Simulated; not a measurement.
NiBr2(CNMe)2 (C₄H₆Br₂N₂Ni). The state is a singlet with charge 0. Geometry PBE-D4/def2-SVP.

| atom | x (Å) | y (Å) | z (Å) |
| --- | --- | --- | --- |
| Ni1 | -0.017 | 0.023 | 0.002 |
| Br2 | 2.163 | -0.118 | 0.800 |
| Br3 | -2.197 | 0.160 | -0.798 |
| C4 | -0.632 | -0.585 | 1.591 |
| N5 | -1.029 | -0.982 | 2.627 |
| C6 | -1.492 | -1.473 | 3.861 |
| H7 | -2.085 | -0.697 | 4.387 |
| H8 | -0.638 | -1.766 | 4.505 |
| H9 | -2.140 | -2.360 | 3.700 |
| C10 | 0.607 | 0.620 | -1.587 |
| N11 | 1.017 | 1.008 | -2.622 |
| C12 | 1.511 | 1.450 | -3.862 |
| H13 | 1.384 | 2.548 | -3.957 |
| H14 | 0.960 | 0.961 | -4.691 |
| H15 | 2.589 | 1.209 | -3.956 |

A triplet lies near this restricted singlet, and broken spin symmetry wasn't tried.

Problem. Estimate the orbital energies around the gap (eV) with HF/STO-3G, PBE-D4/def2-TZVP, revPBE-D4/def2-TZVP, r2SCAN-D4/def2-TZVP, B97M-V/def2-TZVP.

Solution. 
```tsv
orbital	HF/STO-3G	PBE-D4/def2-TZVP	revPBE-D4/def2-TZVP	r2SCAN-D4/def2-TZVP	B97M-V/def2-TZVP
HOMO−5	-9.25	-6.16	-6.10	-6.47	-6.49
HOMO−4	-8.63	-6.11	-6.04	-6.39	-6.47
HOMO−3	-7.77	-5.71	-5.65	-6.01	-6.08
HOMO−2	-7.74	-5.44	-5.38	-5.78	-5.94
HOMO−1	-7.62	-5.30	-5.22	-5.55	-5.63
HOMO	-3.10	-4.92	-4.85	-5.23	-5.38
LUMO	4.34	-3.16	-3.09	-3.13	-2.97
LUMO+1	6.22	-2.05	-1.96	-1.95	-1.90
LUMO+2	6.69	-1.21	-1.12	-0.99	-0.89
LUMO+3	6.84	-0.88	-0.80	-0.70	-0.67
LUMO+4	7.44	-0.69	-0.61	-0.48	-0.44
LUMO+5	9.75	-0.02	0.02	0.79	0.11
```

Time and hardware: 5 timed runs behind this (inputs of 15 atoms) took 10 to 13 s of wall time each (median 11 s), on 2 threads of AMD EPYC 7R13, plus one NVIDIA H100 GPU for 4 of the runs. For example: B97M-V/def2-TZVP single point, 10 s on one NVIDIA H100 GPU, with 2 threads; r2SCAN-D4/def2-TZVP single point, 13 s on one NVIDIA H100 GPU, with 2 threads. This isn't a like-for-like benchmark. The hosts and some GPUs were shared, and the program was a development build.
